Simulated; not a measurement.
Nudged elastic band run: CH3BOSe

Input file:

```yaml
crystal:
  periodic: [false, false, false]
  atoms:
    - { symbol: B, position_ang: [-0.595667, 1.270499, 0.196366] }
    - { symbol: Se, position_ang: [-0.889079, -0.502604, 0.813414] }
    - { symbol: C, position_ang: [0.584522, -1.348547, -0.173847] }
    - { symbol: O, position_ang: [0.824279, -2.508113, -0.127391] }
    - { symbol: H, position_ang: [-1.331426, 2.137134, 0.588453] }
    - { symbol: H, position_ang: [0.314379, 1.480085, -0.568351] }
    - { symbol: H, position_ang: [1.154091, -0.596353, -0.774345] }
basis:
  gaussian: { orbitals: def2-SVP }
hamiltonian:
  xc: pbe0
neb:
  order_check: false
  images: 7
  f_tol: 0.05
  max_iterations: 60
  initial_path: linear
  final_atoms:
    - { symbol: B, position_ang: [-0.59469282, 1.26948593, 0.19658278] }
    - { symbol: Se, position_ang: [-0.88941618, -0.5027358, 0.81348939] }
    - { symbol: C, position_ang: [0.58382365, -1.34815194, -0.17385099] }
    - { symbol: O, position_ang: [0.82626582, -2.50710764, -0.12641321] }
    - { symbol: H, position_ang: [0.31369776, 1.48045298, -0.56998705] }
    - { symbol: H, position_ang: [-1.32903594, 2.13589075, 0.59127853] }
    - { symbol: H, position_ang: [1.15045671, -0.59573328, -0.77680044] }
```

Launched with:

```bash
$ dft run input.yaml --threads 1 --pin off --max-ram 2048MiB --backend cpu --events-out ev --progress --plain --runs-dir out
```

Output, in part (warnings, iteration lines, the closing report on the highest movable image, with atoms numbered from 0):

```
NEB end point (image 0): max|allowed force component| = 8.192e-3 eV/Å (the criterion of neb.relax_end_points is 1.000e-2)
NEB end point (image 8): max|allowed force component| = 1.266e-2 eV/Å (the criterion of neb.relax_end_points is 1.000e-2)
NEB iter   1: max|band force component| = 1.734e0 eV/Å  barrier→ = 1.0880 eV  barrier← = 1.0880 eV  Δτ_max = 0.1933 Å  (245 SCF iters)
NEB iter   2: max|band force component| = 2.391e0 eV/Å  barrier→ = 1.0029 eV  barrier← = 1.0029 eV  Δτ_max = 0.1026 Å  (254 SCF iters)
NEB iter   3: max|band force component| = 8.642e-1 eV/Å  barrier→ = 0.9265 eV  barrier← = 0.9265 eV  Δτ_max = 0.1983 Å  (217 SCF iters)
NEB iter   4: max|band force component| = 9.143e-1 eV/Å  barrier→ = 1.0013 eV  barrier← = 1.0013 eV  Δτ_max = 0.1006 Å  (222 SCF iters)
NEB iter   5: max|band force component| = 3.852e-1 eV/Å  barrier→ = 0.8997 eV  barrier← = 0.8997 eV  CI = image 4  Δτ_max = 0.0538 Å  (224 SCF iters)
NEB iter   6: max|band force component| = 2.328e-1 eV/Å  barrier→ = 0.8950 eV  barrier← = 0.8950 eV  CI = image 4  Δτ_max = 0.0163 Å  (222 SCF iters)
NEB iter   7: max|band force component| = 1.060e-1 eV/Å  barrier→ = 0.8925 eV  barrier← = 0.8925 eV  CI = image 4  Δτ_max = 0.0213 Å  (221 SCF iters)
NEB iter   8: max|band force component| = 7.044e-2 eV/Å  barrier→ = 0.8916 eV  barrier← = 0.8916 eV  CI = image 4  Δτ_max = 0.0225 Å  (229 SCF iters)
NEB iter   9: max|band force component| = 3.780e-1 eV/Å  barrier→ = 0.8925 eV  barrier← = 0.8925 eV  CI = image 4  Δτ_max = 0.0114 Å  (218 SCF iters)
NEB iter  10: max|band force component| = 1.841e-1 eV/Å  barrier→ = 0.8919 eV  barrier← = 0.8919 eV  CI = image 4  Δτ_max = 0.0226 Å  (221 SCF iters)
NEB iter  11: max|band force component| = 3.046e-1 eV/Å  barrier→ = 0.8914 eV  barrier← = 0.8914 eV  CI = image 4  Δτ_max = 0.0113 Å  (209 SCF iters)
NEB iter  12: max|band force component| = 3.409e-2 eV/Å  barrier→ = 0.8913 eV  barrier← = 0.8913 eV  CI = image 4  Δτ_max = 0.0000 Å  (394 SCF iters)
Total energy: -69134.53712407 eV, -2540.6473782373 hartree
Atom 0 at     0.058645     1.387714     0.555784 Å, force     0.000481    -0.007394    -0.000067 eV/Å
Atom 1 at    -0.044407    -0.505114     1.167140 Å, force    -0.000688     0.005005    -0.001980 eV/Å
Atom 2 at    -0.043322    -1.445443    -0.539458 Å, force    -0.004396     0.001448     0.005884 eV/Å
Atom 3 at    -0.091928    -2.631664    -0.587734 Å, force     0.001240     0.002618    -0.003576 eV/Å
Atom 4 at    -0.958799     2.006261     0.370339 Å, force     0.000452     0.000636     0.002997 eV/Å
Atom 5 at     1.137762     1.906817     0.421265 Å, force    -0.000406     0.002826    -0.000810 eV/Å
Atom 6 at     0.003148    -0.786470    -1.433037 Å, force     0.003316    -0.005139    -0.002448 eV/Å
Dipole moment:     0.026379     0.528949    -0.155103 e Å
```

It converged. Another band between the same ends (7 images) ends at a top of the same energy, where a vibrational analysis finds 1 clearly imaginary mode.

Final band (atoms are numbered from 1 in the order of the input):

| image | path coordinate (Å) | energy (kJ/mol) | dihedral H6–B1–Se2–C3 (°) |
| --- | --- | --- | --- |
| 0 | 0.00 | 0.0 | 0 |
| 1 | 0.50 | 8.8 | -18 |
| 2 | 0.99 | 34.7 | -41 |
| 3 | 1.49 | 68.2 | -65 |
| 4 | 1.99 | 86.0 | -91 |
| 5 | 2.48 | 68.7 | -116 |
| 6 | 2.97 | 35.5 | -140 |
| 7 | 3.46 | 9.2 | -163 |
| 8 | 3.96 | 0.0 | 180 |

Time of the run: 3.7 min on 1 thread of Intel(R) Xeon(R) 6975P-C (Granite Rapids), on a shared host, peak memory 0.27 GiB.
